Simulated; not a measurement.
Reactions of `C=C[SiH2][AsH2]`.

Gas-phase electronic energies from the program, PBE0-D4/def2-TZVP geometries. CBS: MP2 limit from def2 TZ/QZ plus the TZ coupled-cluster correction, frozen cores. This one scheme is used for every species. DFT in def2-TZVPP. For As outer-core shells are correlated without core-valence functions, which leaves a few kJ/mol of doubt a bond. Scalar relativity is left out up to krypton. Each species was taken in one conformer, which may not be the lowest.

```
                                                                     reaction  CCSD(T)/CBS(def2) (kJ/mol)
`C=C[SiH2][AsH2]` + `[AlH2][S][SiH3]` → `[SiH3][AsH2]` + `C=C[SiH2][S][AlH2]`                          -5
                          `C=C[SiH2][AsH2]` + `BN` → `C=C[SiH2]BN` + `[AsH3]`                          53
      `C=C[SiH2][AsH2]` + `N[SiH](Cl)Cl` → `C=C[SiH2]N[SiH](Cl)Cl` + `[AsH3]`                           ?
                        `C=C[SiH2][AsH2]` + `N=O` → `C=CN=O` + `[SiH3][AsH2]`                           5
```

(1) Fill in the missing values. (Estimate.)

Largest T1 diagnostic: 0.015, for `C=CN=O`.

Answers

(1) Computed: `C=C[SiH2][AsH2]` + `N[SiH](Cl)Cl` → `C=C[SiH2]N[SiH](Cl)Cl` + `[AsH3]`: -30.0 kJ/mol.

Wall times of runs on species here: PBE0-D4/def2-TZVP vibrational analysis (7 runs), 4.3 to 90 s each. They ran on 2 to 4 threads of various AMD EPYC, Arm Neoverse and Intel Xeon processors (where recorded). Some shared hosts; development build.
